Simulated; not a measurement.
Polarisabilities and homonuclear dispersion coefficients (atomic units). Method: non-relativistic Kohn-Sham, LDA (Slater exchange, VWN5 correlation), spin-polarised, spherical densities, point nucleus; open shells are filled with parallel spins first (spin-orbit coupling, left out, can overturn this in heavy ions); computed with a radial shooting solver on a logarithmic mesh with Libxc functionals. Response by self-consistent Sternheimer equations with the Hartree and adiabatic LDA kernel. For heavy and open-shell atoms this level of theory can miss by tens of per cent. "Uncoupled" leaves out the induced potential. Quadrupole and octupole values are given only where no p, d or f shell is open. The Sternheimer factor gamma scales a distant field gradient at the nucleus by 1 - gamma.

species      configuration  alpha1 (bohr^3)  alpha1, uncoupled  alpha2 (bohr^5)  alpha3 (bohr^7)     C6    C8  Sternheimer gamma
Sb2+     [Kr] 4d10 5s2 5p1            16.52              29.94                -                -  103.7     -                  -
Mn3+              [Ar] 3d4            2.046              2.581                -                -  5.121     -                  -
F2+           [He] 2s2 2p3            1.230              1.590                -                -  1.572     -                  -
Rh3+              [Kr] 4d6            4.633              6.765                -                -  21.19     -                  -
Se+      [Ar] 3d10 4s2 4p3            14.39              22.38                -                -  89.11     -                  -
V3+               [Ar] 3d2            2.280              3.072                -                -  5.863     -                  -
Sn2+         [Kr] 4d10 5s2            16.55              32.04            65.06            478.2  92.85  2195              -15.8
Kr2+     [Ar] 3d10 4s2 4p4            7.551              12.04                -                -  37.43     -                  -

Cost: 8 timed runs behind this needed 0.24 to 1.4 s of wall time each (median 0.89 s), on one thread (processor not recorded).
